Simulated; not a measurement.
Reaction (redistribution): `O[SiH2]C[SiH2]Cl` + `[O]=[Mo]([OH])([OH])([OH])[F]` → `O[SiH2]C[SiH2]O` + `[O]=[Mo]([OH])([OH])([F])[Cl]`

Program: an electronic-structure code. Geometries: PBE0-D4/def2-TZVP. ΔE: electronic, gas phase. CCSD(T)/CBS is the MP2 limit (def2-TZVPP, def2-QZVPP) plus CCSD(T) − MP2 in def2-TZVPP, frozen cores. def2 core potentials past Kr. For Mo outer-core shells are correlated without core-valence functions, which leaves a few kJ/mol of doubt a bond. One conformer a species, not always the lowest.

```
                        species  CCSD(T)/CBS(def2) energy (Eh)
             `O[SiH2]C[SiH2]Cl`                    -1155.48823
`[O]=[Mo]([OH])([OH])([OH])[F]`                     -470.59102
              `O[SiH2]C[SiH2]O`                     -771.48706
`[O]=[Mo]([OH])([OH])([F])[Cl]`                     -854.60163
```

Work out ΔE.

ΔE = (-771.48706) + (-854.60163) − (-1155.48823) − (-470.59102) = -0.00944 Eh = -24.8 kJ/mol.

Largest T1 diagnostic among the species: 0.024, so the coupled-cluster value is less sure than usual.

In def2-TZVPP, CCSD(T) changes the Hartree–Fock value by −11.9 kJ/mol (the triples alone add −4.4 kJ/mol) and MP2 changes it by −22.8 kJ/mol. The D4 term adds −3.2 kJ/mol with B3LYP and −1.6 kJ/mol with PBE0; it sums over pairs of atoms, weighted by their polarisabilities, and B3LYP, whose exchange is more repulsive, gets the larger term.

B3LYP here is the variant with VWN-RPA as its local correlation; programs differ in this.

Wall times of runs on species here (8 to 13 atoms): PBE0-D4/def2-TZVPP single point (4 runs), 3.1 to 12 s each on 2 to 4 threads, plus one NVIDIA H100 GPU for one of the runs; CCSD(T)/def2-TZVPP single point (4 runs), 11 s to 9.3 min each on 2 to 4 threads, plus one NVIDIA H100 GPU for one of the runs. They ran on AMD EPYC 7R13 or Arm Neoverse V2. The hosts and some GPUs were shared with other jobs. The program was a development build.
